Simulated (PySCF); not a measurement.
CH5ClF2Si2, SMILES F[Si@H]([SiH2]Cl)CF. Heavy atoms are numbered as in [F:1][CH2:2][Si@H:3]([F:4])[SiH2:5][Cl:6]. Hydrogens are named by the atom that carries them.

Geometry optimised at B3LYP-D3(BJ)/def2-SVP. The structure was generated by enumeration; whether it is a known compound was not checked. The values are those of a single conformer.

Computed with PySCF with PBE/def2-TZVP.

Atomic charges (e), one atom of each kind:

| atom | Mulliken | meta-Löwdin | IAO |
|---|---|---|---|
| F1 | -0.20 | -0.30 | -0.31 |
| C2 (CH2) | -0.10 | -0.17 | -0.27 |
| Si3 (SiH) | 0.42 | [?] | 0.92 |
| F4 | -0.29 | -0.48 | -0.52 |
| Si5 (SiH2) | 0.20 | 0.37 | 0.45 |
| Cl6 | -0.23 | [?] | -0.31 |
| H on C2 | 0.12 | [?] | 0.16 |
| H on Si3 | -0.03 | [?] | -0.12 |
| H on Si5 | 0.00 | -0.06 | -0.09 |

Question: Some entries are withheld; supply them. (An estimate is asked for; the answer gives what the named calculation found.)

Answer: 
- Si3 (SiH), meta-Löwdin: 0.80
- Cl6, meta-Löwdin: -0.29
- H on C2, meta-Löwdin: 0.13
- H on Si3, meta-Löwdin: -0.09

Computed Mayer and Wiberg (Löwdin basis) orders of the bonds:
```tsv
bond	Mayer	Wiberg
F1–C2	0.97	1.63
C2–Si3	0.95	1.13
Si3–F4	1.11	1.70
Si3–Si5	0.92	1.07
Si5–Cl6	1.13	1.80
```
